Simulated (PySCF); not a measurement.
**Ionisation energy of Hs(107+) by level of theory**

Hs(107+) 1s1 (2S) → Hs(108+) (bare nucleus), as a difference of total energies. Computed with PySCF 2.14 in an uncontracted even-tempered set (15 s from 460 bohr⁻², ratio 2.2; 7 p from 700 bohr⁻², ratio 2.4; 4 d from 2100 bohr⁻², ratio 2.4; 3 f from 3100 bohr⁻², ratio 2.4; 3 g from 4700 bohr⁻², ratio 2.4), with scalar relativity by spin-free X2C-1e. The calculations carry no spin-orbit coupling.

| method | ionisation energy (eV) |
| --- | --- |
| UHF | 195398.8 |
| LDA | 195248.0 |
| PBE | 195484.7 |
| PBE0 | 195463.2 |
| r2SCAN | 195459.3 |
| r2SCANh | 195453.2 |
| B97-3 | 195469.0 |

For one electron Hartree-Fock is exact for this Hamiltonian up to the basis; QED and nuclear recoil make up the gap, and the density functionals add self-interaction.

For comparison: 194911 ± 14 eV (theoretical estimate listed by NIST; NIST Atomic Spectra Database, ionization energies).
